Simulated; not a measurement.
Consider the formal exchange of groups at a B–C bond: `CBCBC` + `CBO` → `CBCBO` + `CBC`.

Isolated molecules relaxed with PBE0-D4/def2-TZVP; ΔE leaves out vibrations. CCSD(T)/CBS is the MP2 limit (def2-TZVPP, def2-QZVPP) plus CCSD(T) − MP2 in def2-TZVPP, frozen cores. Functionals use def2-TZVPP. B3LYP here is the variant with VWN-RPA as its local correlation; programs differ in this. Each species was taken in one conformer, which may not be the lowest.

```json
{"level": "PBE-D4", "ΔE (kJ/mol)": "5.7", "difference from CCSD(T)/CBS": "-0.1"}
{"level": "r2SCAN-D4", "ΔE (kJ/mol)": "5.5", "difference from CCSD(T)/CBS": "-0.3"}
{"level": "PBE0-D4", "ΔE (kJ/mol)": "5.6", "difference from CCSD(T)/CBS": "-0.2"}
{"level": "ωB97M-V", "ΔE (kJ/mol)": "5.5", "difference from CCSD(T)/CBS": "-0.3"}
{"level": "B2PLYP", "ΔE (kJ/mol)": "5.4", "difference from CCSD(T)/CBS": "-0.4"}
{"level": "PBE", "ΔE (kJ/mol)": "5.0", "difference from CCSD(T)/CBS": "-0.8"}
{"level": "PBE0", "ΔE (kJ/mol)": "4.9", "difference from CCSD(T)/CBS": "-0.9"}
{"level": "B3LYP", "ΔE (kJ/mol)": "4.7", "difference from CCSD(T)/CBS": "-1.1"}
{"level": "HF/def2-TZVPP", "ΔE (kJ/mol)": "4.1", "difference from CCSD(T)/CBS": "-1.7"}
{"level": "SCS-MP2/def2-TZVPP", "ΔE (kJ/mol)": "6.1", "difference from CCSD(T)/CBS": "0.3"}
{"level": "CCSD/def2-TZVPP", "ΔE (kJ/mol)": "5.7", "difference from CCSD(T)/CBS": "-0.1"}
{"level": "CCSD(T)/def2-TZVPP", "ΔE (kJ/mol)": "6.0", "difference from CCSD(T)/CBS": "0.2"}
{"level": "HF/def2-QZVPP", "ΔE (kJ/mol)": "4.1", "difference from CCSD(T)/CBS": "-1.7"}
{"level": "MP2/def2-QZVPP", "ΔE (kJ/mol)": "6.4", "difference from CCSD(T)/CBS": "0.6"}
{"level": "SCS-MP2/def2-QZVPP", "ΔE (kJ/mol)": "6.0", "difference from CCSD(T)/CBS": "0.2"}
{"level": "HF/CBS(def2)", "ΔE (kJ/mol)": "4.1", "difference from CCSD(T)/CBS": "-1.7"}
{"level": "CCSD(T)/CBS", "ΔE (kJ/mol)": "5.8", "difference from CCSD(T)/CBS": "0"}
```

Largest T1 diagnostic among the species: 0.012.

CCSD(T)/CBS has its own doubt, a few kJ/mol and more with outer-core shells, so smaller differences from it don't rank the levels.

Wall-clock times of runs on species here (8 to 15 atoms): PBE-D4/def2-TZVPP single point (4 runs), 1.3 to 2.7 s each; r2SCAN-D4/def2-TZVPP single point (4 runs), 2 to 4.9 s each; B97M-V/def2-TZVPP single point (3 runs), 3.4 to 8 s each; MP2/def2-QZVPP single point (4 runs), 9 to 26 s each; PBE0-D4/def2-TZVP relaxation (4 runs), 9.5 to 50 s each; CCSD(T)/def2-TZVPP single point (4 runs), 17 s to 3 min each. They ran on 2 to 4 threads of Arm Neoverse V1 or Intel Xeon 6975P-C (where recorded). Some hosts were shared, so the times are rough. The program was a development build.
